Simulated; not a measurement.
The structure below was handed to an optimiser as a first guess. C2H10Ge2 (intended: SMILES [CH3][GeH]([CH3])[GeH3]), torsions set: H5-C1-Ge2-Ge4 = 180 deg, Ge4-Ge2-C3-H9 = -60 deg, C1-Ge2-Ge4-H12 = 0 deg.

```xyz
14

C     -0.7140     1.7258     0.4056
Ge    -0.3297     0.0499    -0.5006
C     -1.2239    -1.4051     0.4273
Ge     2.0311    -0.3344    -0.4816
H     -1.8084     1.9069     0.3984
H     -0.1971     2.5555    -0.1186
H     -0.3546     1.6688     1.4535
H     -0.8348     0.1220    -1.9639
H     -0.9989    -2.3630    -0.0847
H     -0.8634    -1.4508     1.4754
H     -2.3191    -1.2290     0.4197
H      2.7336     0.8380     0.2493
H      2.5494    -0.4225    -1.9397
H      2.3299    -1.6622     0.2600
```
Charge 0, spin multiplicity 1.

The numbers are results of B3LYP (VWN5)-D3(BJ)/def2-TZVP, restricted, not measurements.

After 5 energy evaluations the energy has fallen by 8.96 kJ/mol and the intended bonds are there. The end point (Cs): first-order saddle, 70i cm⁻¹. The set torsions now read -180, -60, 1°. The lowest imaginary mode moves mainly H13, H14, H12. The symmetry of the start probably held the run here.
Pushed off the saddle, the structure relaxes by a further 2.29 kJ/mol and now the bonds are those of the previous point (now against before: another conformation, C–Ge–Ge–H torsions 59/60/61/180° against 1/119/120°). The end point (Cs): minimum. The set torsions now read 180, -60, -59°.

Final geometry:
Distances (Å): C1–Ge2 1.973, C1–H5 1.091, C1–H6 1.090, C1–H7 1.090, Ge2–C3 1.973, Ge2–Ge4 2.441, Ge2–H8 1.548, C3–H9 1.090, C3–H10 1.090, C3–H11 1.091, Ge4–H12 1.542, Ge4–H13 1.542, Ge4–H14 1.544; angles (°): Ge2–C1–H5 110.0, Ge2–C1–H6 110.7, Ge2–C1–H7 110.1, H5–C1–H6 108.7, H5–C1–H7 108.7, H6–C1–H7 108.7, C1–Ge2–C3 109.7, C1–Ge2–Ge4 110.1, C1–Ge2–H8 109.0, C3–Ge2–Ge4 110.1, C3–Ge2–H8 109.0, Ge4–Ge2–H8 108.9, Ge2–C3–H9 110.7, Ge2–C3–H10 110.1, Ge2–C3–H11 110.0, H9–C3–H10 108.7, H9–C3–H11 108.7, H10–C3–H11 108.7, Ge2–Ge4–H12 111.6, Ge2–Ge4–H13 111.6, Ge2–Ge4–H14 110.4, H12–Ge4–H13 107.9, H12–Ge4–H14 107.6, H13–Ge4–H14 107.6.

Bonds are judged by distance (1.2 times the sum of covalent radii, 1.32 for bridging hydrogen, 1.5 where pieces are held stiffly; atoms across a flat four-ring of two O, N, S or halogen bridges, and doubly bridged s-block atoms, are not joined).
